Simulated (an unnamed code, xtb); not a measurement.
## Ranking isomers of C4H5ClSSi

6 gas-phase structures of C4H5ClSSi, from a drawn sample of its isomers (lower ones may exist). Each was relaxed with GFN2-xTB:

A. `[SiH3]c1ccc(Cl)s1`, a singlet
B. `[SiH3]c1cc(Cl)cs1`, a singlet
C. `[SiH3]c1ccsc1Cl`, a singlet
D. `[SiH3]c1csc(Cl)c1`, a singlet
E. `[SiH3]c1sccc1Cl`, a singlet
F. `[SiH3]c1cscc1Cl`, a singlet

Q: Estimate their order in r2SCAN-D4/def2-SVP energy at these geometries, lowest first.

A: Calculated order at r2SCAN-D4/def2-SVP: E (0.0), B (0.6), F (0.6), A (2.2), C (2.9), D (4.5) kcal/mol. Less than 1 kcal/mol parts E and B; B and F; A and C, so the order within those pairs means little.

Energies above the lowest of each column, in kcal/mol; the last columns are at B3LYP-D3(BJ)/def2-SVP geometries:

| structure | GFN2-xTB | HF/STO-3G | r2SCAN-D4/def2-SVP | B3LYP-D3(BJ)/def2-SVP | CCSD(T)/def2-SVP + ΔMP2/def2-TZVPP |
| --- | --- | --- | --- | --- | --- |
| E | 0.6 | 0.0 | 0.0 | 0.0 | 0.0 |
| B | 1.3 | 0.2 | 0.6 | 2.0 | 1.3 |
| F | 0.0 | 0.0 | 0.6 | 1.6 | 1.5 |
| A | 3.7 | 2.0 | 2.2 | 3.5 | 3.4 |
| C | 2.6 | 1.8 | 2.9 | 3.9 | 4.2 |
| D | 3.9 | 2.3 | 4.5 | 5.1 | 4.9 |

CCSD(T)/def2-SVP + ΔMP2/def2-TZVPP puts E lowest; GFN2-xTB picks F. ΔMP2 is the change of the MP2 energy from the smaller to the larger basis.

Over these structures GFN2-xTB departs from r2SCAN-D4/def2-SVP by 0.7 kcal/mol on average once a common shift is removed. The r2SCAN-D4/def2-SVP energy: about 3 s on a shared host (unnamed code).

Hardware used for the timed runs behind this: 2 threads of Intel Xeon Platinum 8259CL (Skylake/Cascade Lake). The machines were shared, and the unnamed code was a development build.
